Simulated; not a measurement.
CH8O2Si2 can be A, `C[SiH](O)[SiH2]O`, or B, `O[SiH2]OC[SiH3]`.

Isolated molecules relaxed with PBE0-D4/def2-TZVP; ΔE leaves out vibrations. CCSD(T)/CBS is the MP2 limit (def2-TZVPP, def2-QZVPP) plus CCSD(T) − MP2 in def2-TZVPP, frozen cores. DFT in def2-TZVPP. B3LYP here is the variant with VWN-RPA as its local correlation; programs differ in this. One conformer a species, not always the lowest.

(1) Which is lower in electronic energy at CCSD(T)/CBS, and by how much? (Estimate.)

(2) Give E(B) − E(A) in kJ/mol with PBE0-D4, PBE-D4, ωB97M-V, B2PLYP, r2SCAN-D4, B3LYP-D4, CCSD/def2-TZVPP. (Best estimate.)

Largest T1 diagnostic: 0.012.

Results:

(1) The program gave: A, by 88.4 kJ/mol.

(2) Computed: PBE0-D4 96.2, PBE-D4 97.4, ωB97M-V 83.3, B2PLYP 82.9, r2SCAN-D4 92.6, B3LYP-D4 83.3, CCSD/def2-TZVPP 82.6. None reverses the order clearly.

In def2-TZVPP, CCSD(T) changes the Hartree–Fock value by +16.6 kJ/mol (the triples alone add +1.4 kJ/mol) and MP2 changes it by +19.6 kJ/mol.

Wall-clock times of runs on species here (13 atoms): PBE-D4/def2-TZVPP single point (2 runs), 3 to 3.1 s each; CCSD(T)/def2-TZVPP single point (2 runs), 4.2 to 4.4 min each. They ran on 4 threads of Arm Neoverse V1 or Arm Neoverse V2. The hosts were shared, and the program was a development build.
